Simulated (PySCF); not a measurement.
A series of substituents X on one scaffold: acetyl-X. Isolated molecules, 0 K electronic values unless said otherwise. One relaxed conformer stands for each flexible species; it need not be the lowest. Strings in code marks are SMILES.

Quantity: electronic energy of isomers of C3H3NO relative to `CC(=O)C#N`, in kJ/mol.

Case: `[C-]#[N+]C(C)=O`. Geometry of `C([N+]#[C-])(=O)C` (neutral, multiplicity 1, Å):

```xyz
8

C      2.4282    -0.9007     0.0760
N      1.4902    -0.2026     0.0106
C      0.3296     0.6118    -0.0661
C     -0.9428    -0.1730     0.0245
O      0.4318     1.7950    -0.1892
H     -0.9677    -0.7232     0.9673
H     -1.7915     0.5022    -0.0424
H     -0.9778    -0.9096    -0.7807
```

Task: What is the computed electronic energy of isomers of C3H3NO relative to `CC(=O)C#N` (PBE-D3(BJ)/def2-TZVP // B3LYP-D3(BJ)/def2-TZVP (PySCF))?

Result: 57.9 kJ/mol.
